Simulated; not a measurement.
Reactions of C$_{2}$H$_{6}$ClFSi (`C[SiH](Cl)CF`).

Gas-phase electronic energies from the program, PBE0-D4/def2-TZVP geometries. CCSD(T)/CBS is the MP2 limit (def2-TZVPP, def2-QZVPP) plus CCSD(T) − MP2 in def2-TZVPP, frozen cores. This one scheme is used for every species. Triplets are unrestricted, without spin–orbit coupling. Each species was taken in one conformer, which may not be the lowest.

Order these by ΔE at CCSD(T)/CBS, lowest first. (Best estimate.)
A. `C[SiH](Cl)CF` → `C[SiH](F)Cl` + `[CH2]` (triplet)
B. `C[SiH](Cl)CF` + NH₃ → `C[SiH](Cl)CN` + H–F
C. `C[SiH](Cl)CF` + H₂O → `C[SiH](O)CF` + HCl
D. `C[SiH](Cl)CF` → `FCC[SiH2]Cl`
E. `C[SiH](Cl)CF` + H₂ → `C[SiH2]CF` + HCl
F. `C[SiH](Cl)CF` + `CN(C)[SiH3]` → `FC[SiH]([SiH3])Cl` + `CN(C)C`
G. `C[SiH](Cl)CF` + `N=C=O` → `C[SiH](Cl)N=C=O` + fluoromethane
H. `C[SiH](Cl)CF` → `FCCl` + `C[SiH]`

G (-1.20 eV), B (-0.26 eV), C (+0.12 eV), D (+0.23 eV), E (+0.91 eV), F (+1.16 eV), A (+2.27 eV), H (+3.93 eV).

Largest T1 diagnostic: 0.018, for `N=C=O`.

Wall times of runs on species here (2 to 13 atoms): PBE0-D4/def2-TZVPP single point (20 runs), 0.05 to 5.5 s each; MP2/def2-QZVPP single point (10 runs), 8 to 38 s each. They ran on 2 to 4 threads of various AMD EPYC, Arm Neoverse and Intel Xeon processors (where recorded). Some hosts were shared, and the program was a development build.
